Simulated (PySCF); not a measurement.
Several orderings of computed values.

Each SMILES stands for a single optimised conformer of the isolated species, non-relativistic unless stated; the electronic structure was computed with PySCF and density fitting.

Dipoles, sizes and rotational constants follow the conformer. The torsions of the flexible species, by atom-mapped SMILES:
- `[CH3:1][CH2:2][CH2:3][C@H:4]1[O:5][CH2:6][SiH2:7]1`: C1–C2–C3–C4 -177°, C2–C3–C4–O5 65°
- `[CH3:1][CH:2]([CH3:3])[C@H:4]1[CH2:5][O:6][SiH2:7]1`: C1–C2–C4–C5 -168°
- `[N:1]#[C:2][SiH2:3][SiH2:4][CH2:5][SiH2:6][SiH3:7]`: C2–Si3–Si4–C5 25°, Si3–Si4–C5–Si6 62°, Si4–C5–Si6–Si7 176°
- `[O:1]=[C:2]=[C:3]([CH2:4][Cl:5])[SiH2:6][CH:7]=[O:8]`: C2–C3–C4–Cl5 106°, C2–C3–Si6–C7 145°, C3–Si6–C7–O8 -5°
- `[CH3:1][O:2][SiH2:3][SiH2:4][c:5]1[cH:6][cH:7][cH:8][cH:9][cH:10]1`: C1–O2–Si3–Si4 180°, O2–Si3–Si4–C5 180°, Si3–Si4–C5–C6 -89°

The conformers of `C[Si]1(C)CCCO1` aren't listed.

Task: Rank by HOMO–LUMO gap, lowest first (CAM-B3LYP/def2-SVPD at GFN2-xTB geometries).
A. `CCC[C@H]1OC[SiH2]1`
B. `N#C[SiH2][SiH2]C[SiH2][SiH3]`
C. `CC(C)[C@H]1CO[SiH2]1`
D. `C[Si]1(C)CCCO1`

Result: A (9.34 eV), B (9.69 eV), C (9.83 eV), D (10.08 eV).

Task: Rank by lowest singlet excitation, lowest first (TDDFT CAM-B3LYP/def2-SVPD at GFN2-xTB geometries).
A. `C[Si]1(C)CCCO1`
B. `CC(C)[C@H]1CO[SiH2]1`
C. `N#C[SiH2][SiH2]C[SiH2][SiH3]`
D. `CCC[C@H]1OC[SiH2]1`

Result: D (6.25 eV), B (6.40 eV), C (6.90 eV), A (7.32 eV).

Task: By how much do the two ends of that ranking differ?

Result: By 1.07 eV, between `C[Si]1(C)CCCO1` and `CCC[C@H]1OC[SiH2]1`.

Task: Rank by HOMO energy, highest first (CAM-B3LYP/def2-SVPD at GFN2-xTB geometries).
A. `CC(C)[C@H]1CO[SiH2]1`
B. `CCC[C@H]1OC[SiH2]1`
C. `N#C[SiH2][SiH2]C[SiH2][SiH3]`
D. `C[Si]1(C)CCCO1`

Result: B (-8.60 eV), D (-8.91 eV), A (-9.14 eV), C (-9.61 eV).

Task: Rank by smallest rotational constant, lowest first (GFN2-xTB).
A. `C(C(=C=O)[SiH2]C=O)Cl`
B. `CC(C)[C@H]1CO[SiH2]1`
C. `[C]1(C)CON=C1` [radical]
D. `N#C[SiH2][SiH2]C[SiH2][SiH3]`
E. `CO[SiH2][SiH2]c1ccccc1`

Result: E (0.384 GHz), D (0.473 GHz), A (0.768 GHz), B (1.168 GHz), C (2.460 GHz).

Task: By how much do the two ends of that ranking differ?

Result: By 2.076 GHz, between `C[C]1C=NOC1` [doublet state] and `CO[SiH2][SiH2]c1ccccc1`.

Time and hardware: 7 timed runs behind this (inputs of 12 to 22 atoms) took 33 s to 2.7 min of wall time each (median 1.7 min), on one thread of various Arm Neoverse processors. For example: TDDFT B3LYP/def2-SVPD (13 atoms), 73 s; TDDFT CAM-B3LYP/def2-SVPD (4 runs, 18 to 19 atoms), 78 s to 2.7 min each. This isn't a like-for-like benchmark. The hosts were shared with other jobs.
